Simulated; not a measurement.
CH$_{8}$OSi$_{3}$ (`C1O[SiH2][SiH2][SiH2]1`). Total charge 0; spin multiplicity 1.

```xyz
13

C    -0.9936    0.3549   -1.1725
O     0.2696   -0.1415   -1.5973
Si    1.1486   -1.1563   -0.6207
Si    0.7473   -0.2411    1.5070
Si   -0.8542    1.1774    0.5540
H    -1.7397   -0.4508   -1.1448
H    -1.3328    1.0742   -1.9226
H     0.6324   -2.5535   -0.7116
H     2.5438   -1.1192   -1.1218
H     1.9044    0.4746    2.1044
H     0.1845   -1.2064    2.4878
H    -0.3296    2.5627    0.4105
H    -2.1806    1.2250    1.2276
```

Q: List the harmonic frequencies (cm⁻¹, unscaled) at PBE0-D4/def2-TZVP. (An estimate is asked.)

A: the program gave: 67, 156, 250, 319, 377, 390, 432, 435, 512, 587, 621, 635, 677, 717, 748, 764, 837, 863, 912, 927, 946, 1100, 1251, 1284, 1473, 2185, 2208, 2218, 2221, 2232, 2241, 3013, 3093.

Q: Is this a minimum?

A: Yes, all 33 modes are real.

Q: Give the ideal-gas thermochemistry at 298.15 K and 1 bar (rigid rotor, harmonic oscillator; point group C1, symmetry number 1).

A: Zero-point energy 219.5 kJ/mol; H(298) − E = 242.4 kJ/mol; entropy 358.2 J/(mol·K), of which translation 168.6, rotation 116.3, vibration 73.3; G(298) − E = 135.6 kJ/mol. Modes under 100 cm⁻¹ are hindered rotations or soft bends, so the harmonic entropy is rough.

Q: And at 400, 500, 600, 800 and 1000 K?

A: 
```tsv
T (K)	H − E (kJ/mol)	S (J/mol/K)	G − E (kJ/mol)
400	257.4	401.5	96.8
500	274.9	440.3	54.7
600	294.3	475.7	8.9
800	337.8	538.0	-92.6
1000	385.7	591.4	-205.7
```

Q: Rotational constants (cm⁻¹)?

A: 0.09911, 0.08239, 0.04843.

Wall times of runs on this molecule (13 atoms): PBE0-D4/def2-TZVP relaxation, 47 s; PBE0-D4/def2-TZVP vibrational analysis, 4.6 min. They ran on 4 threads of Intel Xeon Platinum 8375C. The hosts were shared, so the times are rough. The program was a development build.
